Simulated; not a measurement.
Starting geometry of a relaxation: Si(Me)3(OH) (intended: SMILES C[Si](C)(C)O), torsions set: C1-Si2-C3-H9 = 180 deg, C1-Si2-C4-H12 = -60 deg.

```xyz
15

C     -0.2275     1.2451    -1.2966
Si    -0.1851     0.0863     0.2202
C     -0.9848    -1.5903    -0.1675
C      1.6212    -0.1186     0.7992
O     -1.1199     0.6847     1.4301
H      0.3295     0.8333    -2.1311
H      0.1994     2.2191    -1.0708
H     -1.2476     1.4066    -1.6327
H     -0.9583    -2.2455     0.6976
H     -0.4733    -2.0944    -0.9816
H     -2.0243    -1.4686    -0.4545
H      2.2443    -0.5455     0.0202
H      2.0636     0.8327     1.0807
H      1.6827    -0.7757     1.6626
H     -0.9199     1.5306     1.8242
```
Charge 0, spin multiplicity 1.

Question: Where does a relaxation with PBE0/def2-TZVP, restricted take it?

Answer: After 5 energy evaluations the energy has fallen by 1.26 kcal/mol and the intended bonds are there. The end point (Cs): minimum. The set torsions now read -179, -61°.

Final geometry:
```xyz
15

C     -0.2342     1.2193    -1.2671
Si    -0.1866     0.0814     0.2181
C     -0.9580    -1.5671    -0.1775
C      1.5850    -0.1235     0.7861
O     -1.1172     0.6985     1.4469
H      0.3397     0.8031    -2.1001
H      0.1914     2.2000    -1.0347
H     -1.2607     1.3728    -1.6099
H     -0.9397    -2.2234     0.6961
H     -0.4256    -2.0697    -0.9894
H     -2.0002    -1.4437    -0.4821
H      2.2022    -0.5653    -0.0016
H      2.0341     0.8378     1.0526
H      1.6423    -0.7742     1.6625
H     -0.8725     1.5540     1.8002
```

Bonds are judged by distance (1.2 times the sum of covalent radii, 1.32 for bridging hydrogen, 1.5 where pieces are held stiffly; atoms across a flat four-ring of two O, N, S or halogen bridges, and doubly bridged s-block atoms, are not joined).
